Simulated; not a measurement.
All-electron atom: Po+ in [Hg] 6p1 5f2 (not the ground configuration). Method: scalar-relativistic Kohn-Sham, PBE, spin-polarised, spherical densities, finite nucleus; open shells are filled with parallel spins first (spin-orbit coupling, left out, can overturn this in heavy ions); Fermi nuclear charge, rms radius 5.5628 fm; computed with a radial shooting solver on a logarithmic mesh with Libxc functionals.

Normalised radial functions P(r) = r R(r), r in bohr:

```
   r/bohr * 5d up, o 6s up, + 6p up (the largest magnitude, 1.05, reaches the edge; | marks zero, & curves that meet)
  0.00136                             &o
 0.001596                             &o
 0.001888                             & o
 0.002216                             & o
 0.002621                             & o
   0.0031                             & o
 0.003638                             & o
 0.004304                             & o
  0.00505                             & o
 0.005974                             *+o
 0.007011                             *+o
 0.008294                             *+o
 0.009733                             *+o
  0.01151                             *+o
  0.01362                             *o+
  0.01598                             *o+
  0.01891                             o*+
  0.02219                            o|* +
  0.02625                           o | *+
   0.0308                          o  | *+
  0.03643                         o   |  &
  0.04275                         o   |  +*
  0.05058                          o  | +  *
  0.05983                           o |+     *
  0.07021                             &       *
  0.08305                           + | o      *
  0.09746                          +  |   o     *
   0.1153                         +   |    o   *
   0.1353                         +   |    o *
     0.16                          +  |  &
   0.1878                           * &
   0.2222                      *  o   |  +
   0.2628                 *    o      |    +
   0.3084               *      o      |     +
   0.3648                *        o   |    +
   0.4282                     *       |o+
   0.5065                          +  |*     o
   0.5944                      +      |         *o
   0.7031                    +        |          o       *
   0.8251                    +        |      o                 *
    0.976                         +  o|                          *
    1.155                   o         | +                       *
    1.355            o                |        +            *
    1.603        o                    |              + *
    1.881       o                     |          *      +
    2.225          o                  |      *           +
    2.611               o             |   *            +
    3.089                    o        | *           +
    3.625                        o    |*        +
    4.288                           o *     +
    5.072                            o*  +
    5.952                             &+
    7.041                             &
    8.262                             &
    9.774                             &
    11.47                             &
    13.57                             &
    15.92                             &
    18.84                             &
```

5d up: eigenvalue -50.065 eV, 2 radial nodes at r = 0.177, 0.500 bohr, <r> = 1.17 bohr, 90 % of the charge inside 1.74 bohr. 6s up: eigenvalue -32.349 eV, 5 radial nodes at r = 0.0180, 0.0727, 0.187, 0.419, 0.955 bohr, <r> = 1.96 bohr, 90 % of the charge inside 2.80 bohr. 6p up: eigenvalue -19.300 eV, 4 radial nodes at r = 0.0671, 0.192, 0.453, 1.10 bohr, <r> = 2.45 bohr, 90 % of the charge inside 3.54 bohr.

The calculation behind this took 0.43 s of wall time on one thread (processor not recorded).
